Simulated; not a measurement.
Fm IV, configuration [Rn] 5f11.

All-electron calculation, Dirac Kohn-Sham, relativistic LDA (MacDonald-Vosko exchange, VWN5 correlation), spin-unpolarised, spherical densities, finite nucleus; open shells fill j = l - 1/2 first; Fermi nuclear charge, rms radius 5.89 fm (estimated from 0.836 A^(1/3) + 0.57 fm). Program: a radial shooting solver on a logarithmic mesh with Libxc functionals.

Energy parts (hartree):
total: -34769.7867
kinetic: 44502.6256
electron-nucleus: -91550.1411
Hartree: 12726.7675
exchange-correlation: -449.0386

Orbitals (lengths in bohr, moments of r in powers of bohr; <r^-3> diverges for s and p1/2; r(max) is where P^2 peaks; r(90%) holds 90 % of the orbital's charge):
1s1/2: occ. 2; eigenvalue (hartree) -5181.229; <r^4> 1.267e-07; r(90%) 0.0226; r(max) 0.006971
2s1/2: occ. 2; eigenvalue (hartree) -1001.384; <r^4> 0.00001640; r(90%) 0.0793; r(max) 0.04278
2p1/2: occ. 2; eigenvalue (hartree) -970.0977; <r^4> 9.093e-06; r(90%) 0.0681; r(max) 0.02971
2p3/2: occ. 4; eigenvalue (hartree) -758.9739; <r^4> 0.00001992; r(90%) 0.0831; <r^-3> 47490; r(max) 0.03970
3s1/2: occ. 2; eigenvalue (hartree) -260.3319; <r^4> 0.0005809; r(90%) 0.193; r(max) 0.1213
3p1/2: occ. 2; eigenvalue (hartree) -245.7028; <r^4> 0.0004828; r(90%) 0.184; r(max) 0.1115
3p3/2: occ. 4; eigenvalue (hartree) -195.9273; <r^4> 0.0008524; r(90%) 0.212; <r^-3> 12230; r(max) 0.1311
3d3/2: occ. 4; eigenvalue (hartree) -172.9181; <r^4> 0.0005259; r(90%) 0.189; <r^-3> 2203; r(max) 0.1000
3d5/2: occ. 6; eigenvalue (hartree) -163.2815; <r^4> 0.0006153; r(90%) 0.196; <r^-3> 1610; r(max) 0.1051
4s1/2: occ. 2; eigenvalue (hartree) -70.17891; <r^4> 0.01130; r(90%) 0.402; r(max) 0.2686
4p1/2: occ. 2; eigenvalue (hartree) -63.34141; <r^4> 0.01122; r(90%) 0.402; r(max) 0.2636
4p3/2: occ. 4; eigenvalue (hartree) -49.80762; <r^4> 0.01859; r(90%) 0.455; <r^-3> 3381; r(max) 0.3007
4d3/2: occ. 4; eigenvalue (hartree) -38.99209; <r^4> 0.01850; r(90%) 0.457; <r^-3> 582.5; r(max) 0.2869
4d5/2: occ. 6; eigenvalue (hartree) -36.57283; <r^4> 0.02113; r(90%) 0.472; <r^-3> 412.7; r(max) 0.2972
4f5/2: occ. 6; eigenvalue (hartree) -22.24287; <r^4> 0.01957; r(90%) 0.464; <r^-3> 107.4; r(max) 0.2475
4f7/2: occ. 8; eigenvalue (hartree) -21.56768; <r^4> 0.02085; r(90%) 0.472; <r^-3> 99.33; r(max) 0.2519
5s1/2: occ. 2; eigenvalue (hartree) -16.96590; <r^4> 0.1831; r(90%) 0.802; r(max) 0.5457
5p1/2: occ. 2; eigenvalue (hartree) -14.12534; <r^4> 0.2106; r(90%) 0.832; r(max) 0.5562
5p3/2: occ. 4; eigenvalue (hartree) -10.59291; <r^4> 0.3547; r(90%) 0.947; <r^-3> 876.8; r(max) 0.6302
5d3/2: occ. 4; eigenvalue (hartree) -6.42610; <r^4> 0.5424; r(90%) 1.06; <r^-3> 129.6; r(max) 0.6661
5d5/2: occ. 6; eigenvalue (hartree) -5.89942; <r^4> 0.6320; r(90%) 1.10; <r^-3> 89.96; r(max) 0.6894
6s1/2: occ. 2; eigenvalue (hartree) -3.25358; <r^4> 4.314; r(90%) 1.77; r(max) 1.141
6p1/2: occ. 2; eigenvalue (hartree) -2.39312; <r^4> 6.684; r(90%) 1.98; r(max) 1.231
6p3/2: occ. 4; eigenvalue (hartree) -1.82264; <r^4> 12.97; r(90%) 2.34; <r^-3> 132.8; r(max) 1.441
5f5/2: occ. 6; eigenvalue (hartree) -1.32307; <r^4> 3.537; r(90%) 1.66; <r^-3> 12.86; r(max) 0.8135
5f7/2: occ. 5; eigenvalue (hartree) -1.24632; <r^4> 4.064; r(90%) 1.72; <r^-3> 11.51; r(max) 0.8305
7s1/2: occ. 0; eigenvalue (hartree) -0.90124; <r^4> 123.2; r(90%) 4.10; r(max) 2.672
6d3/2: occ. 0; eigenvalue (hartree) -0.89867; <r^4> 50.95; r(90%) 3.31; <r^-3> 10.70; r(max) 1.891
6d5/2: occ. 0; eigenvalue (hartree) -0.85613; <r^4> 59.93; r(90%) 3.45; <r^-3> 7.235; r(max) 1.981

The highest occupied level is 5f7/2 at -33.914 eV. The electron density at the nucleus is 1.194e+07 e/bohr^3. For comparison, the ionisation energy in NIST's Atomic Spectra Database is 39.3 eV (semi-empirical). In exact Kohn-Sham theory the highest level is minus the ionisation energy, but local and semilocal functionals leave it too shallow, through self-interaction and a potential that decays too fast; potentials with the right tail come closer. Summed over all electrons, <r^2> = 48.23 bohr^2, which gives a Langevin (diamagnetic) susceptibility term of -38.2 x 10^-6 cm^3/mol. The density falls to 0.001 e/bohr^3 at r = 3.32 bohr.

Beside tabulated values, note that spin-unpolarised runs miss the spin-polarisation part of the exchange energy of open shells.

The calculation behind this took 0.2 s of wall time on one thread (processor not recorded).
